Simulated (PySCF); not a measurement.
**Bonding in `CC#C[P@@](=O)(C[SiH3])CCC`**

C₇H₁₅OPSi.
Numbering: `[CH3:1][C:2]#[C:3][P@@:4](=[O:5])([CH2:6][SiH3:7])[CH2:8][CH2:9][CH3:10]` (hydrogens: H11, H12, H13 on C1; H14, H15 on C6; H16, H17, H18 on Si7; H19, H20 on C8; H21, H22 on C9; H23, H24, H25 on C10)

Geometry (PBE0-D3(BJ)/def2-SVP, Å), atoms numbered from 1 in this order:
```xyz
25
C7H15OPSi angstrom
C     -2.583   -2.782    0.585
C     -1.853   -1.601    0.167
C     -1.247   -0.607   -0.188
P     -0.424    0.829   -0.820
O     -0.888    1.269   -2.174
C     -0.682    2.108    0.439
Si    -0.261    3.815   -0.276
C      1.336    0.371   -0.784
C      1.917   -0.092    0.544
C      3.353   -0.577    0.415
H     -1.934   -3.470    1.147
H     -3.433   -2.510    1.229
H     -2.979   -3.322   -0.289
H     -1.753    2.102    0.698
H     -0.115    1.895    1.358
H      1.068    3.778   -0.957
H     -0.175    4.787    0.858
H     -1.312    4.270   -1.225
H      1.874    1.247   -1.186
H      1.419   -0.416   -1.553
H      1.875    0.734    1.275
H      1.286   -0.897    0.957
H      3.756   -0.902    1.386
H      3.422   -1.430   -0.279
H      4.010    0.217    0.027
```

Bond orders from the PBE0/pcSseg-1 density (PySCF). One conformer (not necessarily the lowest) at the PBE0-D3(BJ)/def2-SVP geometry, without solvent, vibrations or thermal averaging.

(1) How far do the computed orders between heavy atoms stray from the drawn ones?

(2) Set the Mayer orders of the bonds between heavy atoms beside their lengths.

Answers

(1) The largest departure is 0.324, at C2–C3 (drawn triple, 2.676). Drawn single, order above 1.12: C1–C2 (1.217). Drawn single, order below 0.88: C3–P4 (0.831) and C6–Si7 (0.858). Drawn double or triple, more than 0.30 short of the drawn order: C2–C3 (2.676).

(2) 
```csv
bond,drawn as,length (Å),Mayer order
C1–C2,single,1.450,1.217
C2–C3,triple,1.217,2.676
C3–P4,single,1.771,0.831
P4–O5,double,1.497,1.850
P4–C6,single,1.813,0.965
C6–Si7,single,1.898,0.858
P4–C8,single,1.819,0.967
C8–C9,single,1.522,0.992
C9–C10,single,1.521,1.066
```

Bonds between the same two heavy elements. C–C: lowest C8–C9 (0.992, 1.522 Å), highest C2–C3 (2.676, 1.217 Å). C–P: lowest C3–P4 (0.831, 1.771 Å), highest P4–C8 and P4–C6 (0.967, 1.819 Å); in 2 of the 3 pairs the longer bond (by over 0.003 Å) has the higher order (by 0.02 or more). Bonds named together lie within 0.004.

Task: And the bonds to hydrogen?

Result: C–H: 0.91 to 0.97 (12 bonds); H–Si: 0.93 to 0.96 (3 bonds).

Task: Sum the orders of all bonds at each heavy atom with more than one neighbour and set the sums beside the valence in the SMILES.

Result: C1 3.973 (drawn 4), C2 3.893 (drawn 4), C3 3.507 (drawn 4), P4 4.613 (drawn 5), C6 3.657 (drawn 4), Si7 3.690 (drawn 4), C8 3.814 (drawn 4), C9 3.942 (drawn 4), C10 3.963 (drawn 4). Orders between atoms that aren't bonded are not in these sums.

Mayer orders depend on the basis set.

Timing: the PBE0/pcSseg-1 NMR shielding run behind this (25 atoms in its input) took 2.5 min on one thread of Intel Xeon Platinum 8259CL, with a peak memory of 1.3 GiB. The host was shared, so the time is rough.
